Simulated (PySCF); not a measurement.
# Computed structure and properties of [Ra(H2O)]2+

System: [Ra(H2O)]2+ (singlet); start: template (C2v). Method: PySCF 2.14.0, RKS TPSS, Ra CRENBL with ECP78, O def2-SVP, H def2-SVP; non-relativistic Hamiltonian with scalar-relativistic core potentials where named; density fitting; no spin-orbit coupling.

Input of the relaxation:

```python
mol = gto.M(atom='''
Ra     0.00000     0.00000    -0.21374
O      0.00000     0.00000     2.61626
H      0.77000    -0.00000     3.20626
H     -0.77000     0.00000     3.20626''',
    basis={'Ra': 'CRENBL', 'O': 'def2-SVP', 'H': 'def2-SVP'},
    ecp={'Ra': 'CRENBL'},
    charge=2, spin=0)
mf = dft.RKS(mol, xc='TPSS')
mf.grids.atom_grid = (50, 194)
mf = mf.density_fit()  # fitting sets: Ra AutoAux, O def2-universal-JKFIT, H def2-universal-JKFIT
mf.conv_tol = 1e-08; mf.max_cycle = 55
mf.kernel(dm0)  # dm0: converged density of the start geometry
# quasi-Newton relaxation in Cartesian coordinates to a largest gradient under 0.00045 Eh/bohr, steps kept in the point group
```

Run from Python with OMP_NUM_THREADS=2; the lines above give its settings. Where DIIS fails, smearing, a level shift and second-order steps follow.
It took 12 s on 2 threads of Arm Neoverse V1, with other jobs on the host, from the converged density of the start.

Course of the relaxation:

```json
{"step": "0", "energy above end (eV)": "0.0496", "largest force component within the symmetry (eV/Å)": "1.326"}
{"step": "1", "energy above end (eV)": "0.0267", "largest force component within the symmetry (eV/Å)": "0.422"}
{"step": "2", "energy above end (eV)": "0.0111", "largest force component within the symmetry (eV/Å)": "0.267"}
{"step": "3", "energy above end (eV)": "0.0031", "largest force component within the symmetry (eV/Å)": "0.368"}
{"step": "4", "energy above end (eV)": "0.0004", "largest force component within the symmetry (eV/Å)": "0.166"}
{"step": "5", "energy above end (eV)": "0.0000", "largest force component within the symmetry (eV/Å)": "0.006"}
{"step": "6", "energy above end (eV)": "0.0000", "largest force component within the symmetry (eV/Å)": "0.001"}
```

Relaxed geometry (C2v):

```xyz
4

Ra    0.0000    0.0000   -0.1135
O     0.0000    0.0000    2.5673
H     0.7686    0.0000    3.1806
H    -0.7686    0.0000    3.1806
```

| contact | Å |
| --- | --- |
| Ra1–O2 (H2O) | 2.681 |

On the finer grid (75, 302):

```
HOMO                                                          : -17.34 eV
LUMO                                                          : -10.97 eV
Dipole about the centre of mass                               : 2.45 D
Set of Mulliken populations of Ra1 outside the core potential : s 2.03, p 6.03, d 0.12
D3(BJ) dispersion energy (not in the energies)                : -0.077 eV
```

| atom | Mulliken (e) | Löwdin (e) | spin (e) |
| --- | --- | --- | --- |
| Ra1 | 1.82 | 1.77 | 0.00 |
| O2 | -0.36 | -0.09 | 0.00 |
| H3 | 0.27 | 0.16 | 0.00 |
| H4 | 0.27 | 0.16 | 0.00 |

No frequency check is given for this geometry.

Taking off one H2O (charge 0, singlet; the rest: singlet) in vacuum, both parts rigid, costs 1.96 eV; the small basis without counterpoise inflates it. Parting with an electron moved from the ligand to the metal can be far cheaper, even downhill.

Rigid scan of H2O along the line from its metal:

```
distance to O2 (Å)  energy (eV)
              2.38        0.329
              2.48        0.127
              2.58        0.027
              2.68        0.000
              2.78        0.020
              2.88        0.071
              3.08        0.220
```

One start shape was tried, so this needn't be the lowest isomer.
